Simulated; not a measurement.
Start from `F[SiH](F)F` and change one atom or group to get `C[Si](F)(F)F`.

PBE0-D4/def2-TZVP geometries, multiplicity 1.

| property | `F[SiH](F)F` |
| --- | --- |
| HOMO energy (ωB97M-V/def2-TZVPP) / eV | -13.56 |
| HOMO energy (B3LYP/def2-TZVPP) / eV | -11.01 |
| HOMO–LUMO gap (B3LYP/def2-TZVPP) / eV | 11.73 |
| HOMO energy (PBE/def2-TZVPP) / eV | -9.55 |
| size of the dipole moment (ωB97M-V/def2-TZVPP) / D | 1.28 |
| HOMO–LUMO gap (PBE/def2-TZVPP) / eV | 9.69 |

Task: What does the change do to each property? (Best estimate.)

Result: The calculation gave: 
| property | `C[Si](F)(F)F` | shift |
| --- | --- | --- |
| HOMO energy (ωB97M-V/def2-TZVPP) / eV | -12.74 | 0.82 |
| HOMO energy (B3LYP/def2-TZVPP) / eV | -10.20 | 0.81 |
| HOMO–LUMO gap (B3LYP/def2-TZVPP) / eV | 10.71 | -1.02 |
| HOMO energy (PBE/def2-TZVPP) / eV | -8.87 | 0.68 |
| size of the dipole moment (ωB97M-V/def2-TZVPP) / D | 2.35 | 1.07 |
| HOMO–LUMO gap (PBE/def2-TZVPP) / eV | 8.92 | -0.77 |

With PBE0 the HOMO rises by 0.79 eV and the LUMO falls by 0.14 eV, so the gap narrows by about 0.93 eV. PBE moves the HOMO by 0.68 eV and ωB97M-V by 0.82 eV. The zero-point energy changes by 74.3 kJ/mol with +9 modes. Dipoles are sizes alone; their direction can turn.

B3LYP here is the variant with VWN-RPA as its local correlation; programs differ in this.

Positive LUMOs are unbound, so they and the gaps depend on the basis.

Wall-clock times of runs on species here (5 to 8 atoms): PBE0-D4/def2-TZVPP single point (2 runs), 1.4 to 1.9 s each; B97M-V/def2-TZVPP single point (2 runs), 4.7 s each; wB97M-V/def2-TZVPP single point (2 runs), 6 to 6.5 s each; PBE0-D4/def2-TZVP relaxation (2 runs), 9.5 to 15 s each; PBE0-D4/def2-TZVP vibrational analysis (2 runs), 37 to 71 s each. They ran on 2 threads (processor not recorded). The program was a development build.
